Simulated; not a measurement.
Reactions of CH4F2OSi, SMILES `FC(F)O[SiH3]`.

Computed with an electronic-structure code on PBE0-D4/def2-TZVP structures; ΔE is electronic, products minus reactants. CCSD(T)/CBS adds triple-zeta CCSD(T) − MP2 to the extrapolated MP2 energy (def2 sets, frozen cores). This one scheme is used for every species. DFT in def2-TZVPP. B3LYP here is the variant with VWN-RPA as its local correlation; programs differ in this. def2 core potentials past Kr. For Br, In, Sn, Te outer-core shells are correlated without core-valence functions, which leaves a few kJ/mol of doubt a bond. Scalar relativity is left out up to krypton. Each species was taken in one conformer, which may not be the lowest.

```tsv
reaction	CCSD(T)/CBS(def2) (kcal/mol)
`FC(F)O[SiH3]` + `[OH][InH][Br]` → `[SiH3][O][InH][Br]` + `OC(F)F`	-6.9
`FC(F)O[SiH3]` + `CN[SiH](O)O` → `CN([SiH3])[SiH](O)O` + `OC(F)F`	7.3
`FC(F)O[SiH3]` + `[NH2][In]([OH])[SH]` → `[NH2][In]([SH])[O][SiH3]` + `OC(F)F`	?
`FC(F)O[SiH3]` + H₂ → `FCO[SiH3]` + H–F	?
`FC(F)O[SiH3]` + `C=C(F)CF` → `C=C(F)[SiH3]` + `FCOC(F)F`	29.3
`FC(F)O[SiH3]` + `[CH3][Sn]([CH3])([F])[F]` → `[CH3][Sn]([F])([F])[SiH3]` + `COC(F)F`	34.5
`FC(F)O[SiH3]` + `CC[TeH]` → `CC[Te][SiH3]` + `OC(F)F`	4.6
`FC(F)O[SiH3]` + `OC(F)CF` → `FCC(F)OC(F)F` + silanol	2.6
`FC(F)O[SiH3]` + ethanol → `CCOC(F)F` + silanol	?
`FC(F)O[SiH3]` + `COC(C)C` → `C[SiH2]OC(F)F` + `CCOC`	-8.7
```

Task: Fill in the missing values. (An estimate is asked.)

Result: The calculation gave: `FC(F)O[SiH3]` + `[NH2][In]([OH])[SH]` → `[NH2][In]([SH])[O][SiH3]` + `OC(F)F`: -6.7 kcal/mol; `FC(F)O[SiH3]` + H₂ → `FCO[SiH3]` + H–F: -10.7 kcal/mol; `FC(F)O[SiH3]` + ethanol → `CCOC(F)F` + silanol: -2.6 kcal/mol.

Largest T1 diagnostic: 0.015, for `[NH2][In]([OH])[SH]`.

Wall-clock times of runs on species here (2 to 15 atoms): PBE0-D4/def2-TZVPP single point (27 runs), 0.05 to 15 s each on 2 to 4 threads, plus one NVIDIA H100 GPU for 2 of the runs; PBE0-D4/def2-TZVP vibrational analysis (21 runs), 0.15 s to 5.2 min each on 2 to 4 threads, plus one NVIDIA H100 GPU for one of the runs. They ran on various AMD EPYC, Arm Neoverse and Intel Xeon processors (where recorded). Some hosts and some GPUs were shared, so the times are rough. The program was a development build.
